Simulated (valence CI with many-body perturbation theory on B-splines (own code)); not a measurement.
**Sensitivity of CI+MBPT for Fr⁴⁸⁺**

Computed by valence CI with perturbative core correlation (CI+MBPT): three valence electrons over a frozen Dirac-Fock core [Kr], a basis of 6 s, 6 p, 5 d, 5 f, 1 g functions for each j, with the one-electron correlation potential Σ1, the two-electron term Σ2, the three-electron term Σ3, Breit, model QED; selected CI, second order for the rest, scaled by the run's own slope (own B-spline code, finite nucleus).

No measured spectrum was set against this ion. As an estimate, large intervals hold to a few tenths of a per cent, small ones and those within an open d or f shell to about a per cent. Only levels of the ground parity were solved; by the run's estimate the other parity begins above the list, which can be wrong where configurations are misplaced.

The reference run has the lowest level (4d3/2^3) J=3/2 and an ionisation energy of 2633.56 eV. Its largest variational space holds 2413 state functions.

Levels are named by their leading jj configuration (3d3/2^4 stands for four electrons in 3d with j = 3/2), which in mixed levels can hold well under half, so a name can repeat and another be missing. Letters in brackets count levels of one name in rising energy.

Changed runs:
A. three-electron term on → off
B. scale of Σ1 1 → 0
C. orbitals per symmetry with explicit Σ2 and valence Breit (the others get mean screening factors) 5 → 1; QED terms on → off
D. scale of Σ2 1 → -1 (bad on purpose)

Excitation energies of the reference run in cm⁻¹, and shifts in cm⁻¹:

| Level | Reference | A | B | C | D |
| --- | --- | --- | --- | --- | --- |
| (4d3/2^2 4d5/2) J=5/2 [a] | 319764 | -130 | -1139 | -902 | -1240 |
| (4d3/2^2 4d5/2) J=3/2 | 342054 | -533 | -1132 | -897 | +397 |
| (4d3/2^2 4d5/2) J=7/2 | 362232 | +193 | -1157 | -868 | +3325 |
| (4d3/2^2 4d5/2) J=9/2 | 362253 | +2.8 | -1149 | -834 | +5279 |
| (4d3/2^2 4d5/2) J=1/2 | 364037 | -536 | -1136 | -896 | +1369 |
| (4d3/2^2 4d5/2) J=5/2 [b] | 455860 | +433 | -1168 | -818 | +4299 |
| (4d3/2 4d5/2^2) J=7/2 [a] | 674998 | -72 | -2267 | -1734 | -1769 |
| (4d3/2 4d5/2^2) J=9/2 | 695741 | -155 | -2284 | -1726 | +1100 |
| (4d3/2 4d5/2^2) J=3/2 [a] | 712112 | +166 | -2273 | -1714 | -2702 |
| (4d3/2 4d5/2^2) J=1/2 | 724296 | -458 | -2275 | -1731 | -1383 |
| (4d3/2 4d5/2^2) J=5/2 [a] | 726853 | +467 | -2260 | -1719 | +1880 |
| (4d3/2 4d5/2^2) J=11/2 | 733815 | +19 | -2290 | -1670 | +6330 |
| Ionisation energy (eV) | 2633.56 | +0.0058 | -3.04 | -0.14 | -3.56 |

Cost: 5 timed runs behind this needed 15 to 25 s of wall time each (median 24 s), on one thread of Intel Xeon 6975P-C (Granite Rapids). The hosts were shared with other jobs, which can slow a run.
